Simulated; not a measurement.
Species: a nucleus of charge 111.6 with 111 electrons. Configuration: [Rn] 5f14 6d10 7s1.

All-electron calculation, scalar-relativistic Kohn-Sham, LDA (Slater exchange, Perdew-Wang correlation), spin-polarised, spherical densities, point nucleus; open shells are filled with parallel spins first (spin-orbit coupling, left out, can overturn this in heavy ions). Program: a radial shooting solver on a logarithmic mesh with Libxc functionals.

Energy parts (eV):
| part | energy |
|---|---|
| total | -1267666.17 |
| kinetic | 1704224.72 |
| electron-nucleus | -3404776.99 |
| Hartree | 450786.96 |
| exchange-correlation | -17900.86 |

Orbitals (lengths in bohr, moments of r in powers of bohr):
| orbital | occ. | eigenvalue (eV) | <r^2> |
|---|---|---|---|
| 1s up | 1 | -191704.7 | 0.0001404 |
| 1s down | 1 | -191704.6 | 0.0001404 |
| 2s up | 1 | -38971.78 | 0.002046 |
| 2s down | 1 | -38971.77 | 0.002046 |
| 2p up | 3 | -29115.99 | 0.002152 |
| 2p down | 3 | -29115.99 | 0.002152 |
| 3s up | 1 | -10423.45 | 0.01336 |
| 3s down | 1 | -10423.44 | 0.01336 |
| 3p up | 3 | -7799.503 | 0.01617 |
| 3p down | 3 | -7799.494 | 0.01617 |
| 3d up | 5 | -6243.085 | 0.01382 |
| 3d down | 5 | -6243.077 | 0.01382 |
| 4s up | 1 | -2967.527 | 0.05978 |
| 4s down | 1 | -2967.516 | 0.05978 |
| 4p up | 3 | -2121.020 | 0.07635 |
| 4p down | 3 | -2121.007 | 0.07634 |
| 4d up | 5 | -1529.218 | 0.08236 |
| 4d down | 5 | -1529.205 | 0.08236 |
| 4f up | 7 | -977.5348 | 0.07452 |
| 4f down | 7 | -977.5217 | 0.07452 |
| 5s up | 1 | -766.9941 | 0.2307 |
| 5s down | 1 | -766.9753 | 0.2307 |
| 5p up | 3 | -485.6197 | 0.3128 |
| 5p down | 3 | -485.5963 | 0.3128 |
| 5d up | 5 | -270.6074 | 0.4030 |
| 5d down | 5 | -270.5773 | 0.4029 |
| 6s up | 1 | -139.2591 | 0.9666 |
| 6s down | 1 | -139.2105 | 0.9661 |
| 5f up | 7 | -74.1224 | 0.6004 |
| 5f down | 7 | -74.0833 | 0.6001 |
| 6p up | 3 | -64.8034 | 1.559 |
| 6p down | 3 | -64.6920 | 1.554 |
| 7s up | 1 | -14.5058 | 6.516 |
| 7s down | 0 | -13.9666 | 6.556 |
| 6d up | 5 | -13.0004 | 3.641 |
| 6d down | 5 | -12.6455 | 3.607 |

The highest occupied level is 6d down at -12.645 eV. The configuration is held as typed, so some empty levels lie below it. Summed over all electrons, <r^2> = 71.52 bohr^2, which gives a Langevin (diamagnetic) susceptibility term of -56.6 x 10^-6 cm^3/mol. The density falls to 0.001 e/bohr^3 at r = 4.11 bohr.

The calculation behind this took 0.53 s of wall time on one thread (processor not recorded).
